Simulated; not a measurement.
Cm XLIII, configuration [Kr] 4d10 4f8 (the NIST ground configuration).

Method: Dirac Kohn-Sham, exchange-only PBE, spin-unpolarised, spherical densities, finite nucleus; open shells fill j = l - 1/2 first; Fermi nuclear charge, rms radius 5.8153 fm; computed with a radial shooting solver on a logarithmic mesh with Libxc functionals.

Energy parts (hartree):
total: -30305.9020
kinetic: 38190.7197
electron-nucleus: -75697.2708
Hartree: 7646.7388
exchange: -446.0898

Orbitals (lengths in bohr, moments of r in powers of bohr):
1s1/2: occ. 2; eigenvalue (hartree) -4779.247; <1/r> 132.4; <r> 0.01281; small-component weight 1.41e-01
2s1/2: occ. 2; eigenvalue (hartree) -957.1140; <1/r> 33.82; <r> 0.05289; small-component weight 3.35e-02
2p1/2: occ. 2; eigenvalue (hartree) -927.6306; <1/r> 33.84; <r> 0.04253; small-component weight 3.37e-02
2p3/2: occ. 4; eigenvalue (hartree) -753.3417; <1/r> 23.95; <r> 0.05331; small-component weight 2.80e-02
3s1/2: occ. 2; eigenvalue (hartree) -289.5771; <1/r> 12.29; <r> 0.1375; small-component weight 1.16e-02
3p1/2: occ. 2; eigenvalue (hartree) -275.9679; <1/r> 12.21; <r> 0.1288; small-component weight 1.16e-02
3p3/2: occ. 4; eigenvalue (hartree) -235.0358; <1/r> 9.597; <r> 0.1478; small-component weight 9.94e-03
3d3/2: occ. 4; eigenvalue (hartree) -213.5249; <1/r> 9.492; <r> 0.1271; small-component weight 9.82e-03
3d5/2: occ. 6; eigenvalue (hartree) -205.4027; <1/r> 8.989; <r> 0.1326; small-component weight 9.41e-03
4s1/2: occ. 2; eigenvalue (hartree) -116.1419; <1/r> 5.465; <r> 0.2898; small-component weight 4.59e-03
4p1/2: occ. 2; eigenvalue (hartree) -109.8937; <1/r> 5.372; <r> 0.2860; small-component weight 4.51e-03
4p3/2: occ. 4; eigenvalue (hartree) -98.00355; <1/r> 4.483; <r> 0.3185; small-component weight 3.91e-03
4d3/2: occ. 4; eigenvalue (hartree) -88.13419; <1/r> 4.338; <r> 0.3091; small-component weight 3.73e-03
4d5/2: occ. 6; eigenvalue (hartree) -85.86917; <1/r> 4.165; <r> 0.3180; small-component weight 3.59e-03
4f5/2: occ. 6; eigenvalue (hartree) -73.33133; <1/r> 3.964; <r> 0.2933; small-component weight 3.28e-03
4f7/2: occ. 2; eigenvalue (hartree) -72.66622; <1/r> 3.900; <r> 0.2973; small-component weight 3.23e-03
5s1/2: occ. 0; eigenvalue (hartree) -61.11793; <1/r> 2.866; <r> 0.5285; small-component weight 2.12e-03
5p1/2: occ. 0; eigenvalue (hartree) -58.24516; <1/r> 2.803; <r> 0.5331; small-component weight 2.06e-03
5p3/2: occ. 0; eigenvalue (hartree) -53.81650; <1/r> 2.467; <r> 0.5771; small-component weight 1.87e-03

The highest occupied level is 4f7/2 at -1977.3 eV. Summed over all electrons, <r^2> = 3.169 bohr^2, which gives a Langevin (diamagnetic) susceptibility term of -2.51 x 10^-6 cm^3/mol. The electron density at the nucleus is 8.652e+06 e/bohr^3. The density falls to 0.001 e/bohr^3 at r = 0.95 bohr.

Cost: the run behind this needed 0.11 s (wall time) on one thread (processor not recorded).
